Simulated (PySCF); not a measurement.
Structure revision by computed shifts

A compound C6H10N2O gives the data below (simulated from a calculation) and was assigned the structure `COc1c(C)cnn1C`.

13C{1H} NMR (computed): δ 155.3 (C), 124.7 (CH), 117.1 (CH), 58.2 (CH3), 50.7 (CH2), 20.4 (CH3).

1H NMR (300 MHz, computed): δ 7.09 (m, 1H), 7.08 (m, 1H), 4.14 (q, 2H), 3.89 (s, 3H), 1.35 (t, 3H).

- GFN2-xTB geometry
- shieldings: GIAO PBE0/pcSseg-1
- run in PySCF
- rapidly exchanging positions averaged, non-relativistic Hamiltonian, one conformer, in vacuum

Chemical shifts δ = σref − σ; 1H, 13C vs TMS, all at this level.

(1) Compare with the shifts computed for the proposed structure, pairing carbons in order of shift.

(2) Which isomer fits?

Answers

(1) Structure with atom numbers: `[CH3:1][O:2][c:3]1[c:4]([CH3:5])[cH:6][n:7][n:8]1[CH3:9]`. Each H is labelled by its parent atom.

```csv
atom,computed for proposal,given list,difference
C3,156.4,155.3,+1.1
C6,141.8,124.7,+17.1
C4,97.9,117.1,-19.2
C1,58.5,58.2,+0.3
C9,36.7,50.7,-14.0
C5,12.0,20.4,-8.4
```

The rms difference is 12.4 ppm and the largest -19.2 ppm at C4 (substituted aromatic carbon). The carbon types in order of shift don't match either: C, CH, C, CH3, CH3, CH3 for the proposal against C, CH, CH, CH3, CH2, CH3 in the data. The proposal doesn't fit.

(2) `n1(CC)cc(OC)cn1`.

- Carbon types of the structure: 1 × C, 2 × CH, 1 × CH2, 2 × CH3, which accounts for all hydrogens.
- δC 155.3: aromatic carbon bearing oxygen; σ withdrawal by the attached heteroatom moves it downfield of the ring CH carbons.
- δC 124.7, 117.1: aromatic CH next to a ring nitrogen.
- δC 58.2: methyl carbon bonded to O; deshielded by the electronegative neighbour.
- δC 20.4: methyl carbon; aliphatic region, no heteroatom directly attached.

The shifts were computed for this structure.

Shifts are as computed. Against solution values, carbons near 30 ppm lie about +3 ppm off and those near 130 ppm about +5 ppm. Of 1211 compounds with measured shifts, 218 miss one by over three times the rms of a fit or turn the order of signals round; such compounds aren't used in these exercises. No couplings were computed; multiplicities are counted from neighbouring protons, with m where these are inequivalent, close in shift, in a saturated or five-membered ring or joined by F or P, and br s for small geminal =CH2 splittings.

Time and hardware: of two timed runs behind this (PBE0/pcSseg-1 NMR shielding; inputs of 19 atoms), the shorter took 33 s of wall time and the longer 35 s, on one thread of Arm Neoverse V1. The hosts were shared with other jobs.
